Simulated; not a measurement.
Calculated with an electronic-structure code (gas phase, PBE0-D4/def2-TZVP geometries, no zero-point term in ΔE). CCSD(T)/CBS is the MP2 limit (def2-TZVPP, def2-QZVPP) plus CCSD(T) − MP2 in def2-TZVPP, frozen cores. DFT in def2-TZVPP. B3LYP here is the variant with VWN-RPA as its local correlation; programs differ in this. For Ge outer-core shells are correlated without core-valence functions, which leaves a few kJ/mol of doubt a bond. Scalar relativity is left out up to krypton. Each species was taken in one conformer, which may not be the lowest.

Reaction (cleavage of the Ge–Ge bond): `[F][GeH2][GeH3]` + `OC(F)(F)F` → `[F][GeH2][O]C(F)(F)F` + GeH₄

CCSD(T)/CBS gives -0.15 eV.

**Question.** Another level gave -0.12 eV. Which?
A. ωB97M-V/def2-TZVPP
B. PBE0/def2-TZVPP
C. B3LYP/def2-TZVPP
D. MP2/def2-TZVPP

**Answer.** C. B3LYP -0.12, MP2/def2-TZVPP -0.22, PBE0 -0.03, ωB97M-V -0.18 eV.

Largest T1 diagnostic among the species: 0.012.

In def2-TZVPP, CCSD(T) changes the Hartree–Fock value by +0.11 eV (the triples alone add −0.00 eV) and MP2 changes it by +0.10 eV.

CCSD(T)/CBS has its own doubt, a few kJ/mol and more with outer-core shells, so smaller differences from it don't rank the levels.

Wall times of runs on species here (5 to 9 atoms): PBE0-D4/def2-TZVPP single point (4 runs), 0.7 to 9 s each; PBE0-D4/def2-TZVP vibrational analysis (3 runs), 17 to 60 s each. They ran on 2 to 4 threads of AMD EPYC 7R13 or Arm Neoverse V2 (where recorded). Some hosts were shared with other jobs. The program was a development build.
